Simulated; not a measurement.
In3+, configuration [Kr] 4d10 (the NIST ground configuration). All-electron calculation, Dirac Kohn-Sham, LDA (Slater exchange, Perdew-Wang correlation), spin-unpolarised, spherical densities, point nucleus. Program: a radial shooting solver on a logarithmic mesh with Libxc functionals.

Unscreened Slater integrals over Kohn-Sham orbitals (cm^-1). Large and small components are both included.

\begin{tabular}{lr}
integral & value \\ \hline
F0(4d5/2,4d5/2) & 171700 \\
F2(4d5/2,4d5/2) & 85755 \\
F4(4d5/2,4d5/2) & 56238 \\
F0(4d5/2,4d3/2) & 172750 \\
F2(4d5/2,4d3/2) & 86268 \\
G2(4d5/2,4d3/2) & 86210 \\
G4(4d5/2,4d3/2) & 56548 \\
F0(4d5/2,4p3/2) & 188940 \\
F2(4d5/2,4p3/2) & 94079 \\
G1(4d5/2,4p3/2) & 119230 \\
G3(4d5/2,4p3/2) & 73069 \\
F0(4d5/2,4p1/2) & 191370 \\
G3(4d5/2,4p1/2) & 72588 \\
F0(4d3/2,4d3/2) & 173830 \\
F2(4d3/2,4d3/2) & 86810 \\
F0(4d3/2,4p3/2) & 190350 \\
F2(4d3/2,4p3/2) & 95061 \\
G1(4d3/2,4p3/2) & 120690 \\
G3(4d3/2,4p3/2) & 74008 \\
F0(4d3/2,4p1/2) & 192840 \\
G1(4d3/2,4p1/2) & 120350 \\
F0(4p3/2,4p3/2) & 212290 \\
F2(4p3/2,4p3/2) & 110990 \\
F0(4p3/2,4p1/2) & 215770 \\
G2(4p3/2,4p1/2) & 112390 \\
F0(4p1/2,4p1/2) & 219480 \\
\end{tabular}

Time and hardware: the run behind this needed 0.11 s of wall time on one thread (processor not recorded).
